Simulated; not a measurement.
Reactions of CH₄B₂FN, SMILES `BC=NBF`.

Gas-phase electronic energies from the program, PBE0-D4/def2-TZVP geometries. CCSD(T)/CBS is the MP2 limit (def2-TZVPP, def2-QZVPP) plus CCSD(T) − MP2 in def2-TZVPP, frozen cores. This one scheme is used for every species. Double bonds are as drawn, so ΔE can hold a change between cis and trans. DFT in def2-TZVPP. For Ga outer-core shells are correlated without core-valence functions, which leaves a few kJ/mol of doubt a bond. Scalar relativity is left out up to krypton. One conformer a species, not always the lowest. Close contacts that the SMILES don't draw, and that count in the energies: N···B 1.97 Å in `B/C=N\BF`.

```tsv
reaction	CCSD/CBS(def2) (kJ/mol)	PBE0-D4 (kJ/mol)
`B/C=N\BF` + `FBO[SiH3]` → `B[SiH2]OBF` + `C=NBF`	18	23
`B/C=N\BF` + `O[SiH](O)F` → `BO[SiH](O)F` + `C=NBF`	-136	-124
`B/C=N\BF` + `[OH][Ga]([Cl])[O][SiH3]` → `B[O][Ga]([Cl])[O][SiH3]` + `C=NBF`	-138	-128
`B/C=N\BF` + `BO` → `BOB` + `C=NBF`	-116	-100
`B/C=N\BF` + `CNBN` → `BNBNC` + `C=NBF`	-125	-117
`B/C=N\BF` + CH₃OH → `BOC` + `C=NBF`	-155	-146
`B/C=N\BF` + `C/N=C\N` → `N/C=N/BF` + `B/C=N/C`	-37	-29
```

Q: Give the CCSD(T)/CBS values in the same order. (An estimate is asked.)

A: Computed: 25, -130, -132, -108, -121, -150, -31 kJ/mol.

Largest T1 diagnostic: 0.016, for `B/C=N\BF`.

Wall-clock times of runs on species here: PBE0-D4/def2-TZVP vibrational analysis (16 runs), 13 s to 2.6 min each. They ran on 2 to 4 threads of various AMD EPYC, Arm Neoverse and Intel Xeon processors (where recorded), plus one NVIDIA H100 GPU for one of the runs. Some shared hosts and GPUs; development build.
